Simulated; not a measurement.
Cost and result for the atomization energy of CH6B2ClNO, SMILES `CB(N)B(O)Cl` (12 atoms, 11 bonds).

Cartesian coordinates in Å:
```
C 0.9687 -0.2192 1.3982
B 0.0906 -0.2975 0.0992
N -0.2143 -1.5216 -0.4904
B -0.5560 1.0805 -0.6889
O -1.2878 0.9462 -1.8178
Cl -0.3006 2.7373 -0.0674
H 1.3053 -1.1898 1.7740
H 0.4186 0.2839 2.2011
H 1.8532 0.4038 1.2254
H -0.7746 -1.5967 -1.3235
H 0.1014 -2.4079 -0.1299
H -1.6044 1.7809 -2.1799
```

The species carries charge 0 and has multiplicity 1. Geometry: relaxed with PBE0-D4/def2-TZVP. It is one conformer, not always the lowest. Program: an electronic-structure code. All runs use 4 threads of a server CPU on a shared host. Times are those of one run each, without the atoms' runs, and a repeat can differ threefold. Electronic energies, without spin–orbit coupling; frozen cores. CCSD(T)/CBS adds CCSD(T) − MP2 in def2-TZVPP to the MP2 limit, and its time is that of the two runs behind it. T1 = 0.013. HSE06 is the plane-wave form, built on full-range PBE exchange.

CCSD(T)/CBS is a level of theory with its own doubt, some kJ/mol a heavy atom from the limit and from the frozen cores, so smaller differences don't rank the functionals.

```json
{"level": "LDA (SPW92)/def2-TZVPP", "functions": "281", "wall time": "1.5 s"}
{"level": "BLYP-D4/def2-TZVPP", "functions": "281", "wall time": "2.7 s"}
{"level": "PBE-D4/def2-TZVPP (with forces)", "functions": "281", "wall time": "3.1 s"}
{"level": "HSE06-D4/def2-TZVPP", "functions": "281", "wall time": "4.1 s"}
{"level": "r2SCAN-D4/def2-TZVPP (with forces)", "functions": "281", "wall time": "5.5 s"}
{"level": "r2SCANh-D4/def2-TZVPP", "functions": "281", "wall time": "6.5 s"}
{"level": "B2PLYP/def2-TZVPP", "functions": "281", "wall time": "7.5 s"}
{"level": "PBE-QIDH/def2-TZVPP", "functions": "281", "wall time": "7.5 s"}
{"level": "CCSD(T)/def2-SVP", "functions": "118", "wall time": "9.5 s"}
{"level": "B97M-V/def2-TZVPP", "functions": "281", "wall time": "11 s"}
{"level": "MP2/def2-QZVPP", "functions": "535", "wall time": "31 s"}
{"level": "CCSD(T)/def2-TZVPP", "functions": "281", "wall time": "5.2 min"}
{"level": "CCSD(T)/CBS(def2)", "functions": "–", "wall time": "5.7 min"}
```

Q: What atomization energy does each give, and how far from CCSD(T)/CBS? (Estimate.)

A: the program gave:
```json
{"level": "LDA (SPW92)/def2-TZVPP", "atomization (kcal/mol)": "1311.0", "difference from CCSD(T)/CBS": "172.8", "per bond": "15.7"}
{"level": "BLYP-D4/def2-TZVPP", "atomization (kcal/mol)": "1144.4", "difference from CCSD(T)/CBS": "6.2", "per bond": "0.6"}
{"level": "PBE-D4/def2-TZVPP (with forces)", "atomization (kcal/mol)": "1171.7", "difference from CCSD(T)/CBS": "33.5", "per bond": "3.0"}
{"level": "HSE06-D4/def2-TZVPP", "atomization (kcal/mol)": "1150.9", "difference from CCSD(T)/CBS": "12.7", "per bond": "1.1"}
{"level": "r2SCAN-D4/def2-TZVPP (with forces)", "atomization (kcal/mol)": "1149.4", "difference from CCSD(T)/CBS": "11.2", "per bond": "1.0"}
{"level": "r2SCANh-D4/def2-TZVPP", "atomization (kcal/mol)": "1142.0", "difference from CCSD(T)/CBS": "3.8", "per bond": "0.3"}
{"level": "B2PLYP/def2-TZVPP", "atomization (kcal/mol)": "1133.0", "difference from CCSD(T)/CBS": "-5.2", "per bond": "-0.5"}
{"level": "PBE-QIDH/def2-TZVPP", "atomization (kcal/mol)": "1138.8", "difference from CCSD(T)/CBS": "0.6", "per bond": "0.1"}
{"level": "CCSD(T)/def2-SVP", "atomization (kcal/mol)": "1085.5", "difference from CCSD(T)/CBS": "-52.7", "per bond": "-4.8"}
{"level": "B97M-V/def2-TZVPP", "atomization (kcal/mol)": "1148.8", "difference from CCSD(T)/CBS": "10.6", "per bond": "1.0"}
{"level": "MP2/def2-QZVPP", "atomization (kcal/mol)": "1152.9", "difference from CCSD(T)/CBS": "14.7", "per bond": "1.3"}
{"level": "CCSD(T)/def2-TZVPP", "atomization (kcal/mol)": "1109.5", "difference from CCSD(T)/CBS": "-28.7", "per bond": "-2.6"}
{"level": "CCSD(T)/CBS(def2)", "atomization (kcal/mol)": "1138.2", "difference from CCSD(T)/CBS": "0.0", "per bond": "0.0"}
```

The D4 term adds +9.3 kcal/mol with B3LYP and +5.0 kcal/mol with PBE0; it sums over pairs of atoms, weighted by their polarisabilities, and B3LYP, whose exchange is more repulsive, gets the larger term. From r2SCAN to r2SCAN0 (25 % exact exchange), in def2-TZVPP and without D4, the atomization energy moves by −18.3 kcal/mol: exact exchange takes away binding that semilocal exchange gives to molecules. In def2-TZVPP, CCSD(T) changes the Hartree–Fock value by +264.3 kcal/mol (the triples alone add +17.3 kcal/mol) and MP2 changes it by +290.7 kcal/mol; breaking electron pairs costs correlation energy, which Hartree–Fock lacks.

B3LYP here is the variant with VWN-RPA as its local correlation; programs differ in this.
